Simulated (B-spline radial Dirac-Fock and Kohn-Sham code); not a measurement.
# X-ray scattering factor of Th⁷⁸⁺

System: the Th⁷⁸⁺ ion, configuration [Ne] 3s2.

Method: Dirac-Fock orbitals of the configuration average with a finite nucleus. Computed with a B-spline atomic structure program. f₀ is the Fourier transform of the spherical electron density, S the Waller-Hartree incoherent function, and s = sin θ/λ.

```
s (Å⁻¹)      f₀      S
      0  12.000  0.000
   0.05  11.999  0.002
    0.1  11.994  0.009
   0.15  11.988  0.020
    0.2  11.978  0.036
   0.25  11.966  0.056
    0.3  11.950  0.081
   0.35  11.933  0.110
    0.4  11.912  0.143
   0.45  11.889  0.180
    0.5  11.863  0.221
    0.6  11.804  0.314
    0.7  11.736  0.421
    0.8  11.657  0.540
    0.9  11.570  0.670
      1  11.474  0.810
    1.1  11.370  0.958
    1.2  11.259  1.112
    1.4  11.016  1.432
    1.6  10.750  1.760
    1.8  10.467  2.087
      2  10.172  2.405
    2.5   9.405  3.141
      3   8.644  3.786
    3.5   7.926  4.369
      4   7.268  4.917
      5   6.128  5.951
      6   5.171  6.882
```

f₀ starts at the number of electrons, 12, and has fallen to half at s ≈ 5.13 Å⁻¹. The sum of ⟨r²⟩ over the electrons is 0.07507 bohr².
